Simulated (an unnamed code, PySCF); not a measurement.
B(F)3(NH3) (BF₃H₃N), SMILES FB(F)F.N (of its parts, which are bonded in the computed structure), neutral, multiplicity 1. Atoms are numbered in the order given.

```xyz
8

B      0.0000     0.0000     0.2141
F      1.1486     0.6631     0.5412
F      0.0000    -1.3263     0.5412
F     -1.1486     0.6631     0.5412
N      0.0000     0.0000    -1.4624
H     -0.8293    -0.4788    -1.8154
H      0.8293    -0.4788    -1.8154
H      0.0000     0.9576    -1.8154
```

Coordinates come from a PBE0-D3(BJ)/def2-SVP optimisation. The isomer is the one that the SMILES or the coordinates give; other isomers of the formula were not compared.

Vertical ionisation energy (IE) and electron affinity (EA) in eV. Rows of orbital energies are one-electron estimates. Where ΔSCF, EOM or ADC give a negative EA the extra electron is unbound and the value depends on the basis.

```tsv
level	IE	EA
−ε(HOMO), −ε(LUMO), CAM-B3LYP/def2-TZVP (PySCF)	11.82	-0.52
−ε(HOMO), −ε(LUMO), PBE/def2-TZVP (PySCF)	8.07	1.03
ΔSCF, CAM-B3LYP/def2-SVPD (unnamed code), final states of multiplicity 2 and 2	13.33	-0.91
ΔSCF, PBE/def2-SVPD (unnamed code), final states of multiplicity 2 and 2	12.21	-0.76
```

**Question.** What vertical singlet–triplet gap does ΔSCF give with CAM-B3LYP/def2-SVPD (unnamed code) and with PBE/def2-SVPD (unnamed code)? (Estimate from the structure and the level; the computed values follow.)

**Answer.** 9.00 and 8.04 eV (triplet above singlet where positive).
